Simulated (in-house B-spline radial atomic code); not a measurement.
Atomic self-consistent-field run: the radon ion Rn³⁺. Computed with a B-spline radial code for spherical atoms: scalar-relativistic (X2C) BLYP, spin-polarised, spherical fractional occupations, Fermi nucleus of rms radius 5.6915 fm.

Command:
```bash
python run_scf.py task.json out
```
Settings (nuclear radius in fm, mass in u):
```
Z                86
configuration    [Xe] 4f14 5d10 6s2 6p3
hamiltonian      x2c
method           b88,lyp
spin_polarised   True
nucleus          fermi
rms_radius       5.6915
atomic_mass      222.01758
speed_of_light   137.035999084
```

Output (hartree, bohr):
```
 radial grid: 77 intervals, B-splines of order 8, outer radius 51.8919 bohr

 iter        energy (Eh)    residual
    1      -23559.905951    1.05e+00
    2      -23561.603565    8.65e-02
    3      -23561.818642    3.23e-02
    4      -23561.837202    1.40e-02
    5      -23561.838793    3.03e-03
    6      -23561.839070    8.15e-04
    7      -23561.839083    5.03e-05
    8      -23561.839083    1.77e-05
    9      -23561.839083    9.11e-07
   10      -23561.839083    4.21e-08

 total energy                    -23561.83908
 kinetic                           27952.2227
 electron-nucleus                 -59987.9569
 Hartree                            8904.3265
 exchange-correlation               -430.4314

 orbital      occ     eigenvalue          <r>       <r^2>       <1/r>       r_max
 1s up      1.000     -3609.1918    0.0141438 0.000285821     123.888    0.008084
 1s down    1.000     -3609.1886    0.0141438 0.000285821     123.888    0.008084
 2s up      1.000      -658.0091    0.0623056  0.00466812      29.373     0.05322
 2s down    1.000      -658.0077    0.0623055  0.00466812      29.373     0.05322
 2p up      3.000      -561.7553    0.0572485  0.00402949     22.6497     0.04412
 2p down    3.000      -561.7529    0.0572486   0.0040295     22.6497     0.04412
 3s up      1.000      -162.2735     0.162553   0.0303853     10.4587      0.1509
 3s down    1.000      -162.2716     0.162553   0.0303853     10.4586      0.1509
 3p up      3.000      -134.8971     0.164911   0.0316627     8.70026      0.1515
 3p down    3.000      -134.8949     0.164911   0.0316627     8.70023      0.1515
 3d up      5.000      -107.0788     0.150505   0.0265041     7.96186      0.1238
 3d down    5.000      -107.0768     0.150505    0.026504     7.96186      0.1238
 4s up      1.000       -39.5484     0.356662    0.143742     4.38193      0.3381
 4s down    1.000       -39.5452     0.356658    0.143736      4.3819      0.3381
 4p up      3.000       -30.5216      0.38044    0.164583     3.74187       0.357
 4p down    3.000       -30.5182     0.380426    0.164568     3.74194      0.3571
 4d up      5.000       -20.1672     0.398953    0.183536      3.3262      0.3626
 4d down    5.000       -20.1634      0.39892    0.183503     3.32642      0.3626
 5s up      1.000        -8.5147     0.769488    0.662664      1.8527      0.7207
 5s down    1.000        -8.5058     0.769483    0.662549     1.85243      0.7208
 5p up      3.000        -5.8577      0.86815    0.847694     1.56101      0.7989
 5p down    3.000        -5.8488     0.867449    0.845905     1.56165      0.7991
 4f up      7.000        -9.0894     0.407459     0.19659     2.94949      0.3209
 4f down    7.000        -9.0853     0.407392    0.196518     2.94986      0.3209
 5d up      5.000        -2.8286      1.07438     1.31964     1.22495      0.9358
 5d down    5.000        -2.8115      1.06773     1.30131     1.23138       0.935
 6s up      1.000        -1.8886      1.78333     3.54479    0.736319       1.626
 6s down    1.000        -1.8195      1.77453     3.51881    0.743716       1.611
 6p up      3.000        -1.3007      2.15235     5.17303    0.593026       1.941
```

Cost of the run: 0.35 s on 1 thread of Arm Neoverse V2, on a shared host.

One-electron X2C: radii and densities carry no picture-change correction, so inner-shell <1/r> comes out high (for 1s by about 2 % at Z = 33, 5 % at 54, 10 % at 75, 30 % at 118) and <r> low.
